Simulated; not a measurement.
Results of a calculation; reference values are marked as such.
Excited configurations of Db III: one electron is placed in a higher orbital outside [Rn] 5f14 6d2. The ground configuration is [Rn] 5f14 6d2 7s1. Level of theory: scalar-relativistic Kohn-Sham, PBE, spin-polarised, spherical densities, finite nucleus; open shells are filled with parallel spins first (spin-orbit coupling, left out, can overturn this in heavy ions); Fermi nuclear charge, rms radius 5.96 fm (estimated from 0.836 A^(1/3) + 0.57 fm) (a radial shooting solver on a logarithmic mesh with Libxc functionals). Excitation = E - E(ground); binding = E(ion) - E, where the ion is the core of charge +3; n* = 3/sqrt(2 binding) in atomic units, and the quantum defect is n - n*.

outer orbital  excitation (eV)  binding (eV)     n*  quantum defect  <r> (bohr)
6f                      16.806         8.412  3.815           2.185       5.288
7p                       8.279        16.939  2.689           4.311       3.595
7d                      15.070        10.148  3.474           3.526       5.393
7f                      19.582         5.636  4.661           2.339       9.315

The Delta-SCF ionisation energy is 25.218 eV (NIST Atomic Spectra Database: 23 eV, theoretical). Self-interaction in the functional shifts the binding energies and quantum defects, so they are the method's values and not measured ones. Open shells are spherical and high-spin; term and fine-structure splittings are not resolved. Spin-orbit splitting is averaged out at the scalar-relativistic level.

Cost: 6 timed runs behind this needed 0.58 to 0.85 s of wall time each (median 0.79 s), on one thread (processor not recorded).
